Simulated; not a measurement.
Geometry optimisation, RKS BLYP-D4/def2-SVP.

Input file:

```yaml
crystal:
  periodic: [false, false, false]
  atoms:
    - { symbol: C, position_ang: [-0.201, -1.0271, 2.0899] }
    - { symbol: S, position_ang: [0.0119, -1.5972, 0.3848] }
    - { symbol: C, position_ang: [1.17809, -2.92925, 0.80934] }
    - { symbol: C, position_ang: [1.82297, -3.60086, -0.32433] }
    - { symbol: Sn, position_ang: [3.23642, -2.32079, 0.80699] }
    - { symbol: F, position_ang: [3.59838, -0.70908, -0.19263] }
    - { symbol: H, position_ang: [-0.6545, -1.7948, 2.6985] }
    - { symbol: H, position_ang: [-0.9171, -0.109, 2.0617] }
    - { symbol: H, position_ang: [0.7204, -0.6495, 2.5667] }
    - { symbol: H, position_ang: [0.83575, -3.67857, 1.62039] }
    - { symbol: H, position_ang: [2.0232, -4.60792, -0.23678] }
    - { symbol: H, position_ang: [1.57064, -3.11458, -1.30292] }
    - { symbol: H, position_ang: [4.63377, -3.36535, 1.11369] }
basis:
  gaussian: { orbitals: def2-SVP }
hamiltonian:
  xc: blyp
  dispersion: d4
relax:
  f_tol: 0.015
  max_steps: 40
```

Run as:

```bash
$ dft run input.yaml --threads 2 --pin off --max-ram 3072MiB --backend cpu --events-out ev --progress --plain --runs-dir out
```

**Question.** Where does it end, and by what steps?

**Answer.** It converged. After 21 steps the energy has fallen by 2.105 eV; H13 moved furthest, 0.85 Å. Parted: C3–Sn5, C4–Sn5.

| step | energy less start (eV) | largest force component (eV/Å) | accepted |
| --- | --- | --- | --- |
| 0 | 0.0000 | 3.016 | yes |
| 1 | -0.7283 | 1.113 | yes |
| 2 | -1.1847 | 1.962 | yes |
| 3 | -1.6228 | 2.304 | yes |
| 4 | -1.9304 | 1.038 | yes |
| 5 | -2.0202 | 0.687 | yes |
| 6 | -2.0550 | 0.768 | yes |
| 7 | -2.0805 | 0.226 | yes |
| 8 | -2.0759 | 0.503 | no |
| 9 | -2.0901 | 0.053 | yes |
| 10 | -2.0956 | 0.071 | yes |
| 11 | -2.0991 | 0.087 | yes |
| 12 | -2.1009 | 0.070 | yes |
| 13 | -2.1021 | 0.050 | yes |
| 14 | -2.1032 | 0.028 | yes |
| 15 | -2.1041 | 0.049 | yes |
| 16 | -2.1045 | 0.071 | yes |
| 17 | -2.1049 | 0.033 | yes |
| 18 | -2.1050 | 0.034 | yes |
| 19 | -2.1051 | 0.026 | yes |
| 20 | -2.1051 | 0.020 | yes |
| 21 | -2.1051 | 0.012 | yes |

```xyz
13
Properties=species:S:1:pos:R:3
C -0.311 -1.001 2.120
S 0.126 -1.473 0.396
C 0.923 -3.014 0.695
C 1.766 -3.630 -0.191
Sn 3.706 -2.138 1.245
F 3.447 -0.870 -0.284
H -0.938 -1.779 2.598
H -0.890 -0.062 2.048
H 0.604 -0.824 2.716
H 0.641 -3.519 1.635
H 2.105 -4.659 -0.011
H 2.055 -3.151 -1.138
H 4.624 -3.384 0.266
```

The run took 82 s on 2 threads of Arm Neoverse V1, with other jobs on the host, peak memory 0.18 GiB.
